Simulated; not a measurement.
The numbers below are computed, except where a source is named.
Sg IV, configuration [Rn] 5f14 6d3 (the NIST ground configuration). Level of theory: scalar-relativistic Kohn-Sham, r2SCAN, spin-polarised, spherical densities, finite nucleus; open shells are filled with parallel spins first (spin-orbit coupling, left out, can overturn this in heavy ions); meta-GGA in the generalised Kohn-Sham scheme; Fermi nuclear charge, rms radius 5.97 fm (estimated from 0.836 A^(1/3) + 0.57 fm) (a radial shooting solver on a logarithmic mesh with Libxc functionals).

Normalised radial functions P(r) = r R(r), r in bohr:

r         5f down  6d down
0.0025     0.0000   0.0002
0.003388   0.0000   0.0004
0.004555   0.0000   0.0010
0.006173   0.0001   0.0021
0.008367   0.0002   0.0045
0.01134    0.0006   0.0093
0.01524    0.0017   0.0187
0.02066    0.0047   0.0363
0.028      0.0129   0.0663
0.03795    0.0330   0.1104
0.05143    0.0788   0.1605
0.06915    0.1675   0.1881
0.09371    0.3201   0.1474
0.127      0.5150   0.0036
0.1721     0.6520  -0.1871
0.2314     0.5622  -0.2512
0.3136     0.1180  -0.0525
0.4251    -0.5591   0.2794
0.5761    -1.0886   0.3693
0.7807    -1.1652   0.0348
1.05      -0.8800  -0.4599
1.423     -0.4920  -0.7795
1.928     -0.2038  -0.7615
2.613     -0.0593  -0.5194
3.513     -0.0113  -0.2520
4.761     -0.0011  -0.0759
6.453     0.0000  -0.0125

5f down: eigenvalue -57.904 eV, 1 radial node at r = 0.332 bohr, <r> = 0.855 bohr, 90 % of the charge inside 1.32 bohr. 6d down (empty): eigenvalue -26.891 eV, 3 radial nodes at r = 0.128, 0.329, 0.798 bohr, <r> = 1.95 bohr, 90 % of the charge inside 2.91 bohr.

Timing: the run behind this took 0.36 s (wall time) on one thread (processor not recorded).
